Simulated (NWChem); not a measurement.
AlH2OF3; SMILES of its parts O.[F][Al]([F])[F]

```xyz
7

Al     0.1750    -0.0559    -0.1837
F      1.7906    -0.4233    -0.1562
F     -0.8991    -1.3062    -0.4367
F     -0.2661     1.4628    -0.7124
O     -0.3672     0.2512     1.6627
H     -0.7216     1.1480     1.7596
H     -1.0681    -0.3706     1.9101
```
Atoms are numbered in this order, from 1.

Level: PBE0/def2-SVP (NWChem), optimised geometry, unscaled harmonic frequencies. 

Task: List the harmonic frequencies with IR intensities, and the thermochemistry.

Result: 
```tsv
frequency (cm⁻¹)	IR intensity (km/mol)
111	0.0
150	20.1
216	3.5
236	47.1
266	83.0
287	120.1
485	87.3
521	275.5
660	8.4
690	27.9
938	179.9
950	177.3
1600	110.7
3800	104.0
3893	226.8
```

| Quantity | Value |
|---|---|
| zero-point energy | 21.2 kcal/mol |
| thermal correction to the enthalpy at 298.15 K (with zero-point energy) | 26.1 kcal/mol |
| heat capacity Cv | 22.0 cal/(mol K) |
| entropy at 298.15 K and 1 atm (symmetry number 1) | 81.4 cal/(mol K) |
| dipole moment | 5.26 D |

Rigid rotor and harmonic oscillator.
